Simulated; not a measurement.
Reading a saddle point

A first-order saddle point of Si₂H₇OF, singlet, PBE0-D4/def2-TZVP, with one imaginary mode of 1069i cm⁻¹:

```xyz
11
angstrom
Si -0.2019 0.0350 1.2633
F 0.5183 -1.5284 0.2811
O -0.3200 0.8467 -0.1343
Si -0.2764 0.5275 -1.7543
H -0.0990 1.1434 2.2501
H -1.3025 -0.8396 1.7092
H 1.1874 -1.1077 1.1938
H 1.3016 -0.4511 1.8944
H -1.1575 -0.6178 -2.0885
H 1.1153 0.2424 -2.1784
H -0.7652 1.7497 -2.4366
```

Program: an electronic-structure code. Basis: def2-TZVPP and def2-QZVPP. Cores are frozen in the correlated methods. Extrapolation: Hartree–Fock as exp(−7.88 √X), correlation as X^−2.97.

**Question.** Which contacts change along the imaginary mode, and what lies on either side? (Judge from chemistry; the calculation decides.)

**Answer.** Computed: The step is Si₂H₅OF ([F][SiH2][O][SiH3]) + H₂ → Si₂H₆O ([SiH3][O][SiH3]) + HF, with the molecules in contact on both sides. Shortening one way: Si1–H8, F2–H7; lengthening the same way: Si1–F2, H7–H8.
```
  pair  one side (Å)  saddle (Å)  other side (Å)
Si1–H8          3.70        1.70            1.50
 F2–H7          2.76        1.21            0.93
Si1–F2          1.59        1.98            3.33
 H7–H8          0.75        0.97            1.75
```

**Question.** Which side is lower, and how far does the saddle lie above each? (To be estimated.)

**Answer.** The calculation gives: The side with Si1–F2, H7–H8 short is lower by 1.343 eV; the saddle lies 2.729 eV above it and 1.386 eV above the other (CCSD(T) at an estimated basis limit (MP2 extrapolated from triple and quadruple zeta, plus CCSD(T) − MP2 in triple zeta); electronic energies).

No T1 diagnostic of these runs exceeds 0.013.

Labels in which every atom is bracketed show which atoms are joined, not bond orders.

For scale, one of the runs: CCSD(T)/def2-TZVPP, 244 basis functions, launched by `dft run in.yaml --threads 4 --pin off --events-out ev --progress --plain --max-ram 9574MiB`. The run took 120 s on 4 CPU threads of an Arm Neoverse V1 (shared host), with 4.7 GiB of host memory at its peak.
